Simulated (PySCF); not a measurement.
All of these have the formula C4H5ClN2Si. Theory: TDDFT PBE0/def2-SVPD, vertical, gas phase, core orbitals frozen in the response in PySCF 2.14.0, density-fitted response routines. Geometries: GFN2-xTB; one conformer of each isolated species. Triplets are in the Tamm–Dancoff approximation.

A. `C(=C\C#N)(/C=N\[H])[SiH2]Cl`
B. `[SiH3]C1=NN=C(Cl)C=C1`
C. `n1c([SiH3])cnc(Cl)c1`

Lowest singlet levels (six at most, fewer where fewer were computed) with oscillator strengths:

1. 364 nm (f 0.003); 325 nm (f 0.000); 237 nm (f 0.017); 227 nm (f 0.000); 211 nm (f 0.267); 211 nm (f 0.020); T1 2.63 eV
2. 316 nm (f 0.005); 280 nm (f 0.000); 245 nm (f 0.145); 224 nm (f 0.000); 213 nm (f 0.279); 202 nm (f 0.000); T1 3.24 eV
3. 329 nm (f 0.002); 241 nm (f 0.265); 235 nm (f 0.040); 225 nm (f 0.001); 214 nm (f 0.009); 208 nm (f 0.006); T1 2.97 eV

Problem. Match each spectrum to its molecule.

Solution. 1 = B, 2 = C, 3 = A.
- A: S1 at 3.77 eV, HOMO→LUMO (91%); Löwdin shares by element: HOMO nitrogen 56% or more, carbon 21% or more, hydrogen 7% or more (atoms not listed hold the other 16%); LUMO carbon 46% or more, nitrogen 23% (atoms not listed hold the other 31%); HOMO -8.15 and LUMO -2.96 eV.
- B: S1 at 3.41 eV, HOMO→LUMO (99%); Löwdin shares by element: HOMO nitrogen 76%, carbon 15% or more; LUMO nitrogen 39%, carbon 39% or more (atoms not listed hold the other 22%); HOMO -7.04 and LUMO -1.92 eV.
- C: S1 at 3.93 eV, HOMO→LUMO (99%); Löwdin shares by element: HOMO nitrogen 52%, carbon 20% or more (atoms not listed hold the other 28%); LUMO nitrogen 48%, carbon 24% or more (atoms not listed hold the other 27%); HOMO -7.56 and LUMO -1.94 eV.

Run times: 3 timed runs behind this (TDDFT PBE0/def2-SVPD; inputs of 13 atoms) needed 70 to 97 s of wall time each, on one thread of Arm Neoverse N1 or Intel Xeon at 2.5 GHz. The hosts were shared with other jobs, which can slow a run.
